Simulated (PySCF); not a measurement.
The aim was a calculation of C2H4, triplet, geometry from GFN2-xTB (a higher spin typed on purpose: for a closed-shell molecule this is an excited state) with PBE0/6-31+G*, IEF-PCM(water) in PySCF.

PySCF was given this input:
```python
from pyscf import gto, scf, dft, solvent

mol = gto.Mole()
mol.atom = '''
    C    -0.70673705   -0.05196971    0.00422104
    C     0.70673705    0.05196971   -0.00422104
    H    -1.31272481    0.44496456    0.74786900
    H    -1.24231042   -0.63284834   -0.73260885
    H     1.33501327   -0.64408094    0.53239763
    H     1.22002196    0.83196473   -0.54765778
'''
mol.basis = '6-31+g*'
mol.spin = 2
mol.verbose = 4
mol.build()

mf = dft.UKS(mol)
mf.xc = 'pbe0'
mf.PCM()
mf.kernel()
```

What the program printed (banner, timings and long lists left out):

```
PySCF version 2.14.0

[INPUT] verbose = 4
[INPUT] num. atoms = 6
[INPUT] num. electrons = 16
[INPUT] charge = 0
[INPUT] spin (= nelec alpha-beta = 2S) = 2
[INPUT] symmetry False subgroup None
[INPUT] Mole.unit = angstrom
[INPUT] Symbol           X                Y                Z      unit          X                Y                Z       unit  Magmom
[INPUT]  1 C     -0.706737050000  -0.051969710000   0.004221040000 AA   -1.335539466583  -0.098208518673   0.007976609561 Bohr   0.0
[INPUT]  2 C      0.706737050000   0.051969710000  -0.004221040000 AA    1.335539466583   0.098208518673  -0.007976609561 Bohr   0.0
[INPUT]  3 H     -1.312724810000   0.444964560000   0.747869000000 AA   -2.480690367822   0.840861153538   1.413267587052 Bohr   0.0
[INPUT]  4 H     -1.242310420000  -0.632848340000  -0.732608850000 AA   -2.347626455493  -1.195910040986  -1.384430082933 Bohr   0.0
[INPUT]  5 H      1.335013270000  -0.644080940000   0.532397630000 AA    2.522809452960  -1.217136578652   1.006085710068 Bohr   0.0
[INPUT]  6 H      1.220021960000   0.831964730000  -0.547657780000 AA    2.305507370355   1.572185484998  -1.034923214187 Bohr   0.0

nuclear repulsion = 32.3093839984616
number of shells = 24
number of NR pGTOs = 78
number of NR cGTOs = 44
basis = 6-31+g*
ecp = {}

******** <class 'pyscf.dft.uks.UKS'> ********
method = UKS
initial guess = minao
damping factor = 0
level_shift factor = 0
DIIS = <class 'pyscf.scf.diis.CDIIS'>
diis_start_cycle = 1
diis_space = 8
diis_damp = 0
SCF conv_tol = 1e-09
SCF conv_tol_grad = None
SCF max_cycles = 50
direct_scf = True
direct_scf_tol = 1e-13
number electrons alpha = 9  beta = 7
XC library pyscf.dft.libxc version 7.1.2
    S. Lehtola, C. Steigemann, M. J. T. Oliveira, and M. A. L. Marques,  SoftwareX 7, 1–5 (2018)
XC functionals = pbe0
    C. Adamo and V. Barone,  J. Chem. Phys. 110, 6158 (1999)
    M. Ernzerhof and G. E. Scuseria,  J. Chem. Phys. 110, 5029 (1999)
radial grids:
    Treutler-Ahlrichs [JCP 102, 346 (1995); DOI:10.1063/1.469408] (M4) radial grids

becke partition: Becke, JCP 88, 2547 (1988); DOI:10.1063/1.454033
pruning grids: <function nwchem_prune>
grids dens level: 3
symmetrized grids: False
atomic radii adjust function: <function treutler_atomic_radii_adjust>
small_rho_cutoff = 0
Set gradient conv threshold to 3.16228e-05
tot grids = 67472
init E= -78.3740570536802

cycle= 1 E= -78.3701182141203  delta_E= 0.00394  |g|= 0.143  |ddm|= 1.45
cycle= 2 E= -78.3758184102865  delta_E= -0.0057  |g|= 0.125  |ddm|= 0.301
cycle= 3 E= -78.3848984854147  delta_E= -0.00908  |g|= 0.0149  |ddm|= 0.148
cycle= 4 E= -78.3851382342602  delta_E= -0.00024  |g|= 0.00218  |ddm|= 0.0309
cycle= 5 E= -78.3851469032354  delta_E= -8.67e-06  |g|= 0.000484  |ddm|= 0.00628
cycle= 6 E= -78.385147260737  delta_E= -3.58e-07  |g|= 9.59e-05  |ddm|= 0.00136
cycle= 7 E= -78.3851472694265  delta_E= -8.69e-09  |g|= 1.51e-05  |ddm|= 0.000176
cycle= 8 E= -78.3851472697325  delta_E= -3.06e-10  |g|= 1.67e-06  |ddm|= 4.28e-05
Extra cycle  E= -78.3851472697358  delta_E= -3.3e-12  |g|= 9.25e-07  |ddm|= 4.72e-06
converged SCF energy = -78.3851472697358  <S^2> = 2.004723  2S+1 = 3.003147
```

Task: What went wrong, and how is it mended?

Result: mf.PCM() returns a new object, which wasn't kept. The run ends without an error, but with the wrong result: -78.38515 Eh against -78.38679 Eh for the correct input (1.03 kcal/mol). Mend: mf = mf.PCM().
```diff
 mf.xc = 'pbe0'
-mf.PCM()
+mf = mf.PCM()
+mf.with_solvent.method = 'IEF-PCM'
+mf.with_solvent.eps = 78.3553
 mf.kernel()
```
